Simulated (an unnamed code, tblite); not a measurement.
Cost and result up the ladder for Au(CO)(vinyl) (C₃H₃AuO) (8 atoms). Charge 0, multiplicity 1. Geometry: B3LYP-D4/def2-SVP.

```
atom   x (Å)   y (Å)   z (Å)
 Au1  -0.060  -1.129   0.210
  C2  -0.032  -3.092  -0.120
  O3  -0.013  -4.209  -0.315
  C4  -0.088   0.875   0.551
  C5   0.102   1.833  -0.372
  H6  -0.276   1.212   1.581
  H7   0.296   1.611  -1.427
  H8   0.071   2.899  -0.110
```

The unnamed code on 4 threads of Arm Neoverse V1 on a shared host; xTB runs through tblite. Times are rough, summed over both states, and most runs start from the orbitals of an earlier one. PBE0-D4/def2-TZVP serves as the yardstick here, not as an exact answer. The other state is a doublet.

In the def2 sets Au takes a core potential; there is no spin–orbit coupling. The xTB rows come from tblite.

Raw xTB energies of ions are shifted by several eV.

| level | functions | wall time |
| --- | --- | --- |
| GFN2-xTB | 28 | – |
| GFN1-xTB | 31 | – |
| PBE-D4/def2-TZVP | 182 | 5.3 s |
| PBE0-D4/def2-TZVP (with forces) | 182 | 12 s |
| r2SCAN-D4/def2-TZVP | 182 | 20 s |

Problem. Estimate what each level gives for the vertical IE (eV).

Solution. 
| level | vertical IE (eV) | difference from PBE0-D4/def2-TZVP (eV) |
| --- | --- | --- |
| GFN2-xTB | 12.81 | 3.63 |
| GFN1-xTB | 14.06 | 4.88 |
| PBE-D4/def2-TZVP | 9.21 | 0.03 |
| PBE0-D4/def2-TZVP (with forces) | 9.18 | 0.00 |
| r2SCAN-D4/def2-TZVP | 9.17 | -0.01 |
